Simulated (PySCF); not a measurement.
Isomers of C8H18N2Si, from PBE0-D3(BJ)/def2-SVP geometry optimisation, gas phase (PySCF 2.14.0). One conformer each, no zero-point energy, no frequencies.

Task: Which is lower in electronic energy at this level?
A. Si(vinyl)2(NHEt)2, `C=C[Si](C=C)(NCC)NCC`: A = 1172, B = 653.2, C = 521.6 MHz, dipole 0.44 D
B. Si(vinyl)2(NMe2)2, `C=C[Si](C=C)(N(C)C)N(C)C`: A = 961.9, B = 792.6, C = 770.6 MHz, dipole 0.26 D

Result: A. That is Si(vinyl)2(NHEt)2, `C=C[Si](C=C)(NCC)NCC`, 12.6 kcal/mol below the other.

| SMILES | mapped SMILES | E (Eh) | relative (kcal/mol) | relative (kJ/mol) | dipole (D) |
| --- | --- | --- | --- | --- | --- |
| C=C[Si](C=C)(NCC)NCC | – | -713.68590 | 0.0 | 0.0 | 0.44 |
| C=C[Si](C=C)(N(C)C)N(C)C | – | -713.66589 | 12.6 | 52.5 | 0.26 |

Of two timed runs behind this (PBE0-D3(BJ)/def2-SVP geometry optimisation; inputs of 29 atoms), the shorter took 3.5 min of wall time and the longer 8.4 min, on 2 threads of AMD EPYC 9B14 or Intel Xeon at 2.6 GHz. The hosts were shared with other jobs.
